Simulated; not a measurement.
Ag4+, 43 electrons, occupied as [Kr] 4d7. All-electron calculation, scalar-relativistic Kohn-Sham, PBE, spin-polarised, spherical densities, point nucleus; open shells are filled with parallel spins first (spin-orbit coupling, left out, can overturn this in heavy ions). Program: a radial shooting solver on a logarithmic mesh with Libxc functionals.

Local quantities along the radius. ELF = 1/(1 + alpha^2) is the electron localisation function; alpha = (tau - tau_W)/tau_unif compares the Pauli kinetic energy density with that of the uniform gas (summed over spins). tau is taken from the large components.

r (bohr)    ELF    alpha
0.001624  0.999  0.02271
0.002148  0.999  0.02351
0.002842  0.999  0.02512
0.003761  0.999  0.02790
0.004976  0.999  0.03248
0.006531  0.998  0.03983
0.008642  0.997  0.05281
0.01143   0.994  0.07684
0.01513   0.985   0.1254
0.02002   0.948   0.2339
0.02628   0.812   0.4810
0.03477   0.497    1.006
0.046     0.314    1.478
0.06086   0.439    1.131
0.08053   0.695   0.6629
0.1066    0.752   0.5736
0.1399    0.526   0.9487
0.1851    0.303    1.517
0.2448    0.556   0.8944
0.324     0.769   0.5476
0.4286    0.624   0.7757
0.5672    0.191    2.056
0.7444    0.497    1.006
0.985     0.775   0.5389
1.303     0.651   0.7324
1.724     0.307    1.501
2.282     0.059    3.990
3.019     0.004    14.96
3.963     0.000    96.70

On this mesh the ELF has minima near r = 0.046, 0.19, 0.57 bohr, which separate the shells, and maxima near 0.092 (0.75), 0.32 (0.77), 0.98 (0.77).

Run time: the calculation behind this needed 0.29 s of wall time on one thread (processor not recorded).
